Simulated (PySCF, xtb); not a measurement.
Al(OH)3(SH2) (AlH5O3S), SMILES S.[OH][Al]([OH])[OH] (of its parts, which are bonded in the computed structure), neutral, multiplicity 1. One conformer was computed; it need not be the lowest.

Harmonic wavenumbers (cm⁻¹) from GFN2-xTB run with xtb 6.7.1 at its own minimum, in rising order: 44, 104, 130, 134, 201, 225, 235, 278, 298, 317, 345, 353, 370, 383, 400, 666, 863, 907, 1132, 2454, 2458, 3814, 3815, 3845.

Question: What does B3LYP-D3(BJ)/def2-SVP run with PySCF give at its own minimum? (An estimate is asked for; the answer gives what the named calculation found.)

Answer: 91, 100, 147, 176, 205, 219, 239, 283, 288, 321, 400, 424, 597, 624, 643, 686, 893, 906, 1197, 2657, 2676, 3906, 3910, 3924. Paired by order, the mean absolute difference is 74 cm⁻¹ and the zero-point energies are 34.0 and 36.5 kcal/mol.
